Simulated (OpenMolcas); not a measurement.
# Multiconfigurational calculation on Pa4+

Pa4+ with 6 ligands (fluoride) in octahedral coordination (Oh) at 2.21 Å. A charge of +0.333 e stands 2.6 Å behind each ligand. Ligand basis ANO-RCC-VDZP. With inversion symmetry the input lists one of each pair of outer charges.

Input:

```
&GATEWAY
Coord
7

Pa 0.0 0.0 0.0
F 2.210000 0.000000 0.000000
F 0.000000 2.210000 0.000000
F -2.210000 0.000000 0.000000
F 0.000000 -2.210000 0.000000
F 0.000000 0.000000 2.210000
F 0.000000 0.000000 -2.210000
Basis=Pa.ANO-RCC-VDZP,F.ANO-RCC-VDZP
Group=XYZ
NoMove
AngMom=0.0 0.0 0.0
AMFI
RICD
XField
3 Angstrom 0
4.810000 0.000000 0.000000 0.333333
0.000000 4.810000 0.000000 0.333333
0.000000 0.000000 4.810000 0.333333
&SEWARD
&RASSCF
FileOrb=start.orb
Symmetry=2
Spin=2
nActEl=1 0 0
Inactive=36 37
Ras2=0 7
CIRoot=7 7 1
SDav=7
CIMx=300
Iter=150 100
PrWF=0.3
OrbListing=Nothing
MaxOrb=0
LevShft=1.0
>>> COPY $Project.JobIph JOB001
&RASSI
NrOfJobIphs=1 7
1 2 3 4 5 6 7
IphNames
JOB001
EJob
SpinOrbit
DIPRint=1.0
SOCoupling=1000.0
Subsets=2
Property=9
'ANGMOM' 1 'ANGMOM' 2 'ANGMOM' 3 'MLTPL  1' 1 'MLTPL  1' 2 'MLTPL  1' 3
'AMFI' 1 'AMFI' 2 'AMFI' 3
SOProperty=3
'ANGMOM' 1 'ANGMOM' 2 'ANGMOM' 3
```

Launched by
```bash
OMP_NUM_THREADS=1 MOLCAS_MEM=2457 MOLCAS_PROJECT=a pymolcas a.inp > a.log  # once for each step of the input, in one work folder
```

A driver script runs the steps one by one and writes start.orb anew before each from the orbitals found so far.

Output, cut to the results:

```
--- SEWARD ---
Basis set label: PA.ANO-RCC...8S7P5D3F1G.

      Electronic valence basis set:
      ------------------
      Associated Effective Charge  91.000000 au
      Associated Actual Charge     91.000000 au
      Nuclear Model: Point charge

      Shell  nPrim  nBasis  Cartesian Spherical Contaminant
         s      27       8        X
         p      24       7        X
         d      18       5                 X
         f      14       3                 X
         g       6       1                 X
                  Relativistic Douglas-Kroll-Hess integrals:
                    - DKH order of Hamiltonian: 2
                    - DKH order of Properties : 0
                  Atomic mean-field integrals
--- RASSCF ---
Wave function specifications:
      -----------------------------

      Number of closed shell electrons         146
      Number of electrons in active shells       1
      Max number of holes in RAS1 space          0
      Max nr of electrons in RAS3 space          0
      Number of inactive orbitals               73
      Number of active orbitals                  7
      Number of secondary orbitals              88
      Spin quantum number                      0.5
      State symmetry                             2
Orbital specifications:
      -----------------------

      Symmetry species                           1   2
                                                ag  au
      Frozen orbitals                            0   0
      Inactive orbitals                         36  37
      Active orbitals                            0   7
      RAS1 orbitals                              0   0
      RAS2 orbitals                              0   7
      RAS3 orbitals                              0   0
      Secondary orbitals                        48  40
      Deleted orbitals                           0   0
      Number of basis functions                 84  84
      Number of CSFs                             7
      Number of root(s) required                 7
      Iter CI   SX   CI       RASSCF       Energy    max ROT     max BLB   max BLB  Level Ln srch  Step   QN
          iter iter root      energy       change     param      element    value   shift minimum  type update
 Nr of preliminary CI iterations:   1
      Total energies have been shifted. Add               -27000.00 au
        1   1    9    0  -775.13147648    0.00E+00  -7.06E-02   36  48 1  3.11E-01*  0.67   0.00    SX    NO
        2   1   10    0  -776.03631226   -9.05E-01*  4.03E-02   36  48 1  1.44E-01*  0.71   0.00    SX    NO
        3   1    9    0  -776.13240936   -9.61E-02*  1.65E-02   36  48 1  5.79E-02*  0.78   0.00    SX    NO
        4   1    9    0  -776.15134988   -1.89E-02*  9.87E-03   36  48 1  2.95E-02*  0.80   0.00    SX    NO
        5   1    9    0  -776.15656145   -5.21E-03*  1.08E-02   37  41 2  1.72E-02*  0.81   2.17    LS   YES
        6   1    9    0  -776.15871664   -2.16E-03*  2.99E-03   20  52 2 -5.58E-03*  0.82   1.08    QN   YES
        7   1    8    0  -776.15896515   -2.49E-04*  1.88E-03   22  41 2  3.23E-03*  0.81   1.64    LS   YES
        8   1    8    0  -776.15900962   -4.45E-05*  6.72E-04   22  57 2 -2.14E-03*  0.81   1.01    QN   YES
        9   1    7    0  -776.15904794   -3.83E-05* -4.95E-04   22  41 2  9.29E-04*  0.81   1.38    QN   YES
       10   1    7    0  -776.15905660   -8.66E-06* -2.27E-04   34  76 2  3.59E-04*  0.81   1.29    QN   YES
       11   1    6    0  -776.15905802   -1.42E-06*  7.42E-05   23  58 1  1.25E-04*  0.81   1.29    QN   YES
       12   1    6    0  -776.15905822   -2.02E-07*  4.98E-05   20  55 2  6.09E-05   0.81   1.25    QN   YES
       13   1    5    0  -776.15905825   -2.79E-08*  2.66E-05   36  48 1  2.64E-05   0.81   1.38    QN   YES
       14   1    5    0  -776.15905826   -6.23E-09  -6.71E-06   36  48 1  9.83E-06   0.81   1.32    QN   YES
      Convergence after 14 iterations
       15   1    5    0  -776.15905826   -1.21E-09  -6.71E-06   20  55 2 -5.45E-06   0.81   1.32    QN   YES
      Natural orbitals and occupation numbers for root  1
      sym 2:   0.000000   1.000000   0.000000   0.000000   0.000000  -0.000000   0.000000
      Natural orbitals and occupation numbers for root  2
      sym 2:  -0.000000  -0.000000   0.000000   0.000000   0.000000   1.000000   0.000000
      Natural orbitals and occupation numbers for root  3
      sym 2:  -0.000000  -0.000000   0.000000   0.000000   1.000000  -0.000000   0.000000
...
--- RASSI ---
SPIN-FREE ENERGIES:
  (Shifted by EMIN (a.u.) =     -27776.1777323453)

 SF State       Relative EMIN(au)   Rel lowest level(eV)    D:o, cm**(-1)

     1             0.0000000000        0.0000000000              0.0000
     2             0.0115400701        0.3140213052           2532.7526
     3             0.0115400701        0.3140213052           2532.7526
     4             0.0115400701        0.3140213052           2532.7526
     5             0.0320327996        0.8716568819           7030.3869
     6             0.0320327996        0.8716568819           7030.3869
     7             0.0320327996        0.8716568819           7030.3869
     Dipole printing threshold changed to   1.00000000E+00
Eigenvalues of complex Hamiltonian:
   -----------------------------------
  (Shifted by EMIN (a.u.) =     -27776.1777323453)

 SO State       Relative EMIN(au)   Rel lowest level(eV)    D:o, cm**(-1)

     1            -0.0100918384        0.0000000000              0.0000
     2            -0.0100918384        0.0000000000              0.0000
     3             0.0053055255        0.4189836156           3379.3308
     4             0.0053055255        0.4189836156           3379.3308
     5             0.0053055255        0.4189836159           3379.3308
     6             0.0053055255        0.4189836159           3379.3308
     7             0.0177261693        0.7569665520           6105.3470
     8             0.0177261693        0.7569665520           6105.3470
     9             0.0350529714        1.2284528571           9908.1405
    10             0.0350529714        1.2284528571           9908.1405
    11             0.0350529715        1.2284528587           9908.1405
    12             0.0350529715        1.2284528587           9908.1405
    13             0.0423672842        1.4274854475          11513.4466
    14             0.0423672842        1.4274854475          11513.4466
...
```

Spin-orbit levels above the lowest (labels of O, the rotations of Oh):

```tsv
E (cm-1)	Degeneracy	Label	2S+1	J	|mJ| (%)	g
0.0	2	Γ7	2	2.62	3/2 (81)	0.92 0.92 0.92
3379	4	Γ8	2	2.66	1/2 (46)	
6105	2	Γ7	2	3.53	5/2 (73)	2.89 2.89 2.89
9908	4	Γ8	2	3.35	3/2 (34)	
11513	2	Γ6	2	3.42	1/2 (59)	2.49 2.49 2.49
```

No measured value stands beside these numbers; the geometry is a model, was not optimised and need not be the one that this ion takes.

The RASSCF and RASSI steps took 18 s on 1 thread of Arm Neoverse V1, with other jobs on the host; the integral step is not counted.
